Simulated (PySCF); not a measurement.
Input of a run (PBE0-D3(BJ)/def2-SVP geometry optimisation, gas phase (PySCF 2.14.0)), started from GFN2-xTB:
```
{"job": {"xc": "PBE0", "basis": "def2-SVP", "d3": "d3bj", "grid": 1, "shake": 0.01, "kind": "geom"}, "charge": 0, "multiplicity": 1}
Si     3.415270     0.999380    -0.086410
O      2.388380    -0.043100    -0.803410
Ge     1.049730    -1.126120    -0.537180
N     -0.038590    -0.258800     0.600340
C     -1.173930    -0.987550     1.210140
C     -2.392450    -0.712190     0.320870
C     -2.066670     0.639620    -0.329190
C     -0.659770     1.003210     0.194050
H      2.640200     2.234510     0.290690
H      4.001070     0.433390     1.112760
H      4.358870     1.275120    -1.142190
H      0.679950    -1.440970    -1.951350
H      1.541880    -2.322370     0.212030
H     -0.953460    -2.037630     1.330630
H     -1.347080    -0.570420     2.218560
H     -2.466910    -1.483710    -0.426960
H     -3.311850    -0.688560     0.893820
H     -2.070880     0.558370    -1.410090
H     -2.807190     1.396310    -0.056900
H     -0.080050     1.511710    -0.535860
H     -0.777690     1.642070     1.073370
```

Output (energies in Eh, forces in Eh/bohr):
```
step   0  E = -2655.48931160  max force = 0.032558
step   1  E = -2655.49949933  max force = 0.007857
step   2  E = -2655.50086837  max force = 0.002896
step   3  E = -2655.50107926  max force = 0.003375
step   4  E = -2655.50162005  max force = 0.003745
step   5  E = -2655.50202718  max force = 0.003614
step   6  E = -2655.50241011  max force = 0.002850
step   7  E = -2655.50263908  max force = 0.003481
step   8  E = -2655.50285225  max force = 0.003317
step   9  E = -2655.50339262  max force = 0.004559
step  10  E = -2655.50385225  max force = 0.003982
step  11  E = -2655.50366888  max force = 0.004443
step  12  E = -2655.50421450  max force = 0.002022
step  13  E = -2655.50436987  max force = 0.001355
step  14  E = -2655.50444014  max force = 0.001159
step  15  E = -2655.50469938  max force = 0.001210
step  16  E = -2655.50485958  max force = 0.001234
step  17  E = -2655.50495086  max force = 0.001256
step  18  E = -2655.50500694  max force = 0.001099
step  19  E = -2655.50504762  max force = 0.001076
step  20  E = -2655.50511269  max force = 0.001439
step  21  E = -2655.50517637  max force = 0.001094
step  22  E = -2655.50522872  max force = 0.000633
step  23  E = -2655.50524836  max force = 0.000568
step  24  E = -2655.50525823  max force = 0.000197
optimisation converged
```

**Question.** Summarise the run.

**Answer.** The energy falls by 0.434 eV over 25 energy and gradient evaluations, the largest force component goes from 0.0326 to 2.0e-04 Eh/bohr, and the atoms move by 1.023 Å rms after alignment. Among the bonds, O2–Ge3, Si1–H10 and Si1–H11 change most and about equally (+0.049 to +0.050 Å). Bonds longer at the end by more than 0.005 Å: 16 of 21; shorter: 4. Among the angles that change most is N4–Ge3–H12, from 123.4° to 108.2°. Among the dihedrals that turn most is H13–Ge3–N4–C5, from -55° to 35°. The energy rose by more than 1e-6 Eh at step 11. The first step brought 64 % of the lowering.

**Question.** What are the final bond lengths?

**Answer.** Si1–O2 1.656 Å, O2–Ge3 1.793 Å, Ge3–N4 1.810 Å, N4–C5 1.447 Å, C5–C6 1.536 Å, C6–C7 1.545 Å, C7–C8 1.538 Å, N4–C8 1.448 Å, Si1–H9 1.499 Å, Si1–H10 1.499 Å, Si1–H11 1.492 Å, Ge3–H12 1.534 Å, Ge3–H13 1.533 Å, C5–H14 1.101 Å, C5–H15 1.110 Å, C6–H16 1.100 Å, C6–H17 1.100 Å, C7–H18 1.100 Å, C7–H19 1.100 Å, C8–H20 1.101 Å, C8–H21 1.110 Å. Numbering counts from 1 in the input's order; the species is `[SiH3][O][GeH2][N]1CCCC1`.

The run used 199 basis functions and 179 SCF cycles in all. Time: 19 min wall; peak memory 0.94 GiB. Hardware: one thread of an Arm Neoverse N1, shared host.

No frequency check. The numbers are those of one conformer.
